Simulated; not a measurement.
`CO[SiH](Cl)C#N` + `C[CH](C)[GeH3]` → `CO[SiH](C)Cl` + `C[CH]([GeH3])C#N`  (redistribution)

Computed with an electronic-structure code on PBE0-D4/def2-TZVP structures; ΔE is electronic, products minus reactants. CCSD(T)/CBS adds triple-zeta CCSD(T) − MP2 to the extrapolated MP2 energy (def2 sets, frozen cores). DFT in def2-TZVPP. For Ge outer-core shells are correlated without core-valence functions, which leaves a few kJ/mol of doubt a bond. Scalar relativity is left out up to krypton. Each species was taken in one conformer, which may not be the lowest.

`CO[SiH](Cl)C#N`:

Cartesian coordinates in Å:
```
C -0.747 -0.822 -1.130
O -1.042 -0.041 0.017
Si 0.010 0.441 1.138
Cl 0.899 -1.115 2.106
C 1.388 1.361 0.311
N 2.224 1.935 -0.235
H -1.656 -0.885 -1.728
H -0.437 -1.830 -0.842
H 0.042 -0.358 -1.728
H -0.683 1.314 2.091
```

`C[CH](C)[GeH3]`:

```xyz
14

C    -1.050    0.921    0.628
C     0.258    0.396    0.053
C     0.233    0.368   -1.469
Ge    0.674   -1.387    0.779
H    -1.027    0.980    1.719
H    -1.267    1.925    0.247
H    -1.892    0.280    0.348
H     1.076    1.047    0.381
H    -0.552   -0.299   -1.840
H     1.182    0.028   -1.890
H     0.028    1.365   -1.873
H     2.017   -1.901    0.225
H    -0.435   -2.379    0.374
H     0.756   -1.344    2.317
```

`CO[SiH](C)Cl`:

Cartesian coordinates in Å:
```
C 0.989 -0.883 1.366
O 0.072 0.186 1.294
Si -0.955 0.469 0.061
C -0.091 0.773 -1.551
Cl -2.191 -1.168 -0.196
H 0.475 -1.848 1.320
H 1.725 -0.835 0.555
H 1.517 -0.812 2.317
H -1.794 1.605 0.493
H 0.486 -0.101 -1.861
H 0.587 1.626 -1.464
H -0.820 0.988 -2.335
```

`C[CH]([GeH3])C#N`:

Cartesian coordinates in Å:
```
C -1.391 -0.428 -0.248
C -0.106 0.382 -0.427
Ge 1.468 -0.562 0.341
C -0.199 1.692 0.177
N -0.264 2.723 0.687
H -2.244 0.087 -0.696
H -1.291 -1.404 -0.726
H -1.612 -0.586 0.809
H 0.110 0.519 -1.491
H 2.734 0.271 0.110
H 1.577 -1.917 -0.378
H 1.219 -0.776 1.840
```

| species | B2PLYP energy (Eh) |
| --- | --- |
| `CO[SiH](Cl)C#N` | -958.07896 |
| `C[CH](C)[GeH3]` | -2196.88507 |
| `CO[SiH](C)Cl` | -905.15750 |
| `C[CH]([GeH3])C#N` | -2249.81123 |

(1) Work out ΔE.

Largest T1 diagnostic among the species: 0.012.

Answers

(1) ΔE = (-905.15750) + (-2249.81123) − (-958.07896) − (-2196.88507) = -0.00470 Eh = -0.13 eV. CCSD(T)/CBS gives -0.09 eV.

In def2-TZVPP, CCSD(T) changes the Hartree–Fock value by +0.05 eV (the triples alone add +0.01 eV) and MP2 changes it by +0.04 eV.

Wall times of runs on species here (10 to 14 atoms): PBE0-D4/def2-TZVPP single point (4 runs), 1.4 to 10 s each on 2 to 4 threads; PBE0-D4/def2-TZVP relaxation (4 runs), 17 to 60 s each on 2 to 4 threads; CCSD(T)/def2-TZVPP single point (4 runs), 7 s to 4 min each on 2 to 4 threads, plus one NVIDIA H100 GPU for one of the runs; PBE0-D4/def2-TZVP vibrational analysis (3 runs), 77 s to 12 min each on 2 to 4 threads. They ran on Arm Neoverse V1 or Arm Neoverse V2 (where recorded). Some hosts and some GPUs were shared, and the program was a development build.
